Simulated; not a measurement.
`FC([SiH3])Br` → `[CH]F` + `[SiH3]Br`  (formal loss of a carbene)

Computed with an electronic-structure code on PBE0-D4/def2-TZVP structures; ΔE is electronic, products minus reactants. CCSD(T)/CBS adds triple-zeta CCSD(T) − MP2 to the extrapolated MP2 energy (def2 sets, frozen cores). This one scheme is used for every species. For Br outer-core shells are correlated without core-valence functions, which leaves a few kJ/mol of doubt a bond. Scalar relativity is left out up to krypton.

| species | HF/def2-QZVPP energy (Eh) |
| --- | --- |
| `FC([SiH3])Br` | -3001.09871 |
| `[CH]F` | -137.82469 |
| `[SiH3]Br` | -2863.20817 |

Question: Work out ΔE.

Answer: ΔE = (-137.82469) + (-2863.20817) − (-3001.09871) = 0.06585 Eh = +1.79 eV. CCSD(T)/CBS gives +2.46 eV.

Largest T1 diagnostic among the species: 0.018.

The D4 term adds +0.13 eV with B3LYP and +0.07 eV with PBE0; it sums over pairs of atoms, weighted by their polarisabilities, and B3LYP, whose exchange is more repulsive, gets the larger term. In def2-TZVPP, CCSD(T) changes the Hartree–Fock value by +0.62 eV (the triples alone add +0.07 eV) and MP2 changes it by +0.86 eV.

B3LYP here is the variant with VWN-RPA as its local correlation; programs differ in this.

Wall-clock times of runs on species here (3 to 8 atoms): PBE0-D4/def2-TZVPP single point (3 runs), 0.71 to 2.6 s each; CCSD(T)/def2-QZVPP single point (2 runs), 8.5 to 89 s each. They ran on 2 to 4 threads of Arm Neoverse V1 (where recorded). Some hosts were shared with other jobs. The program was a development build.
